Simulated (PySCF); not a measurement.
## Where the electron goes

Cyclo-(Cl2SnCH2)2, C₂H₄Cl₄Sn₂.
Structure used (PBE0-D3(BJ)/def2-SVP), in Å, numbered top down from 1:
```xyz
12
C2H4Cl4Sn2 angstrom
Sn    -1.419   -0.023   -0.512
Cl    -2.254    1.493   -2.084
Cl    -3.085   -1.529    0.137
C     -0.416    0.940    1.152
Sn     1.439    0.012    0.518
Cl     2.279   -1.503    2.090
Cl     3.100    1.522   -0.133
C      0.435   -0.956   -1.142
H     -0.762    0.600    2.138
H     -0.416    2.038    1.105
H      0.433   -2.054   -1.087
H      0.782   -0.623   -2.131
```

Computed with TDDFT wB97X-D/def2-SVPD, vertical, gas phase, core orbitals frozen in the response, def2 core potentials past Kr in PySCF. Spin–orbit coupling is left out.

Frontier orbitals with the atoms that hold most of them (Löwdin shares over 4%, at most four atoms; ? is withheld):

```
orbital  ε (eV)                               atoms
 LUMO+2    0.49    Sn1 19%, Sn5 18%, C4 13%, C8 13%
 LUMO+1    0.07    C8 15%, C4 15%, Sn1 12%, Sn5 12%
   LUMO       ?  Sn5 18%, Sn1 18%, Cl3 12%, Cl7 12%
   HOMO  -10.14                                   ?
 HOMO-1  -10.74                                   ?
 HOMO-2  -11.00      C8 20%, C4 20%, Cl2 9%, Cl6 9%
 HOMO-3  -11.34  Cl2 28%, Cl3 26%, Cl6 23%, Cl7 21%
```

Problem. Which atoms hold the HOMO, and with what shares?

Solution. C4 (bonded to 2 Sn and 2 H) 21%; C8 (bonded to 2 Sn and 2 H) 21%; Sn1 (bonded to 2 C and 2 Cl) 9%; Sn5 (bonded to 2 C and 2 Cl) 9%. By element: carbon 42%, tin 17%.

Problem. Give the leading atoms of the HOMO-1.

Solution. Cl6 (bonded to Sn) 14%; Cl2 (bonded to Sn) 14%; Cl3 (bonded to Sn) 14%; Cl7 (bonded to Sn) 13%.

Problem. What is the LUMO energy, and the HOMO–LUMO gap?

Solution. ε(LUMO) = -1.15 eV; the gap is 8.99 eV (0.3305 hartree).

Problem. The HOMO–LUMO gap is 8.99 eV. Where does the response calculation put the lowest singlet, and from which orbitals?

Solution. S1 is at 4.82 eV (f = 0.0000), 4.17 eV below the gap, made of HOMO→LUMO (95%). Without the coupling terms of the response equations the lowest excitation would equal the gap.

Problem. Give energy, strength and leading configuration of S1, S2 and S3, and follow the Löwdin shares of the leading atoms from the occupied to the empty orbital.

Solution. 
- S1 (4.82 eV, f 0.0000), HOMO→LUMO (95%): C4 21% → at most 13%, C8 21% → at most 13%, Sn5 9% → 18%, Sn1 9% → 18%
- S2 (5.78 eV, f 0.059), HOMO-2→LUMO (87%): C8 20% → at most 13%, C4 20% → at most 13%, Sn5 at most 9% → 18%, Sn1 at most 9% → 18%
- S3 (5.80 eV, f 0.451), HOMO-1→LUMO (86%): Cl6 14% → at most 13%, Cl2 14% → at most 13%, Sn5 at most 14% → 18%, Sn1 at most 14% → 18%

Löwdin shares depend on the basis, the more so with diffuse functions.

One conformer stands for the species.

Time and hardware: the TDDFT wB97X-D/def2-SVPD run behind this (12 atoms in its input) took 11 min on one thread of Intel Xeon at 2.5 GHz, with a peak memory of 1.5 GiB. The host was shared with other jobs.
